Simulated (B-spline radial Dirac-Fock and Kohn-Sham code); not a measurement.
Th¹¹⁺: M4-N67N67 lines in intermediate coupling

System: the Th¹¹⁺ ion, configuration [Xe] 4f14 5d10 6s1.

Input of the calculation (task.json; shells as n, l, electrons):

```json
{"items": [{
  "Z": 90,
  "q": 11,
  "cfg": [[1, 0, 2], [2, 0, 2], [2, 1, 6], [3, 0, 2], [3, 1, 6], [3, 2, 10], [4, 0, 2], [4, 1, 6], [4, 2, 10], [4, 3, 14], [5, 0, 2], [5, 1, 6], [5, 2, 10], [6, 0, 1]],
  "A": 232,
  "rrms": 5.7848,
  "do": ["binding", "quiet", "double"]
}]}
```

Launch: `python xray_run.py task.json out`

Calculated with a B-spline atomic structure program, using Dirac-Fock energy differences between relaxed states, corrected for Breit and QED terms. The two-hole levels come from diagonalising the Coulomb interaction among the jj configurations; intensities are independent-particle Coulomb rates. Kinetic energies are from the vacuum level. Electron correlation is not included. Open outer shells are spectators and are not coupled to the holes.

```
kinetic energy (eV)  J  leading jj holes (weight)  leading LS term (weight)
             2581.8  0                N6N6 (0.91)                ¹S0 (0.73)
             2593.5  2                N6N6 (0.90)                ¹D2 (0.49)
             2598.5  4                N6N6 (0.99)                ³H4 (0.64)
             2598.8  1                N6N7 (1.00)                ³P1 (1.00)
             2600.3  6                N6N7 (0.96)                ¹I6 (0.96)
             2602.0  2                N6N7 (0.84)                ³P2 (0.57)
             2603.1  0                N7N7 (0.91)                ³P0 (0.73)
             2606.6  3                N6N7 (1.00)                ³F3 (1.00)
             2607.0  4                N6N7 (0.99)                ³F4 (0.35)
             2608.8  5                N6N7 (1.00)                ³H5 (1.00)
             2611.1  2                N7N7 (0.93)                ¹D2 (0.51)
             2616.0  4                N7N7 (1.00)                ³F4 (0.60)
             2617.5  6                N7N7 (0.96)                ³H6 (0.96)
```

The intensity is shared as follows: 2600.3 eV 50.8 %, 2598.5 eV 20.5 %, 2608.8 eV 11.1 %, 2607.0 eV 7.4 %, 2593.5 eV 4.2 %, 2606.6 eV 2.6 %, 2602.0 eV 1.2 %, 2581.8 eV 0.8 %, 2598.8 eV 0.5 %, 2617.5 eV 0.4 %, 2611.1 eV 0.3 %, 2616.0 eV 0.2 %, 2603.1 eV 0.0 %.

The strongest line, by its leading LS label ¹I6, lies at 2600.3 eV. The mean weight of the leading component is 0.95 in jj and 0.73 in LS coupling, so jj labels describe these levels better.
